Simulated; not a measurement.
All-electron atom: Pb III in [Hg]. Method: scalar-relativistic Kohn-Sham, SCAN, spin-unpolarised, spherical densities, finite nucleus; meta-GGA in the generalised Kohn-Sham scheme; Fermi nuclear charge, rms radius 5.5012 fm; computed with a radial shooting solver on a logarithmic mesh with Libxc functionals.

Normalised radial functions P(r) = r R(r), r in bohr:

```
   r/bohr * 4p, o 5d (the largest magnitude, 1.8, reaches the edge; | marks zero, & curves that meet)
0.0007101                             &
 0.001103                             &
 0.001726                             &
  0.00268                             o*
 0.004194                             o*
 0.006512                             o *
  0.01019                             o   *
  0.01583                             o      *
  0.02477                             |o        *
  0.03846                             | o        *
   0.0602                             |   &
  0.09347                   *         |    o
   0.1463              *              |  o
   0.2272                         o   |    *
   0.3556                      o      |                          *
   0.5521                             | o               *
   0.8641                             |   *        o
    1.342                             *            o
      2.1                             *     o
    3.261                             *o
    5.103                             &
```

4p: eigenvalue -672.27 eV, 2 radial nodes at r = 0.0702, 0.209 bohr, <r> = 0.410 bohr, 90 % of the charge inside 0.593 bohr. 5d: eigenvalue -38.400 eV, 2 radial nodes at r = 0.183, 0.523 bohr, <r> = 1.29 bohr, 90 % of the charge inside 1.95 bohr.

The run behind this took 0.2 s on one thread (processor not recorded).
